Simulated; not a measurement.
GaMe2(iBu) (C6H15Ga), relaxed as a singlet with RKS PBE-D4/def2-SVP, starting from the GFN2-xTB geometry. Force threshold 0.02 eV/Å.

Start:

```xyz
22

C     0.7117    2.4188   -1.2757
C    -1.9131    1.7933    0.9851
C     0.9926   -0.3167    1.0096
C     0.6582   -1.6352    0.3073
C     0.9688   -1.5344   -1.1821
C    -0.8123   -1.9831    0.5093
Ga   -0.0803    1.2685    0.2266
H     0.8200    3.4588   -0.9537
H     0.0613    2.4234   -2.1556
H     1.6961    2.0604   -1.5894
H    -2.7022    1.6570    0.2387
H    -1.9264    2.8482    1.2750
H    -2.1804    1.1984    1.8630
H     0.7901   -0.4199    2.0836
H     2.0685   -0.1196    0.9125
H     1.2703   -2.4411    0.7373
H     0.3361   -0.7589   -1.6307
H     0.7736   -2.4774   -1.6901
H     2.0108   -1.2617   -1.3404
H    -1.4331   -1.1946    0.0687
H    -1.0489   -2.0556    1.5693
H    -1.0616   -2.9288    0.0315
```

(1) Estimate the energy that the relaxation releases and the steps that it takes.

(2) Does the start keep its bonding?

(3) Predict the relaxed structure.

## Answers

(1) 4.1 kcal/mol, in 5 steps; 12 s on 4 threads of Arm Neoverse V2 on a shared host. No frequencies were taken in this run, so the end may be a saddle point.

(2) By distances, no bond broke or formed. The bond that changes most is C2–Ga7, from 2.05 to 1.99 Å (atoms count from 1).

(3) 
Cartesian coordinates in Å:
```
C 0.697 2.419 -1.213
C -1.840 1.796 0.979
C 0.965 -0.265 0.988
C 0.633 -1.602 0.293
C 0.974 -1.563 -1.203
C -0.832 -2.006 0.509
Ga -0.053 1.303 0.255
H 0.795 3.475 -0.885
H 0.002 2.420 -2.079
H 1.687 2.065 -1.561
H -2.611 1.653 0.191
H -1.871 2.870 1.260
H -2.131 1.189 1.859
H 0.751 -0.343 2.077
H 2.052 -0.049 0.888
H 1.264 -2.400 0.752
H 0.342 -0.820 -1.740
H 0.806 -2.546 -1.688
H 2.032 -1.274 -1.373
H -1.525 -1.274 0.037
H -1.088 -2.050 1.587
H -1.051 -3.000 0.066
```
Bond lengths: 3 × C–C 1.53 to 1.54 Å; 3 × C–Ga 1.99 to 2.01 Å; 15 × C–H 1.11 to 1.12 Å.
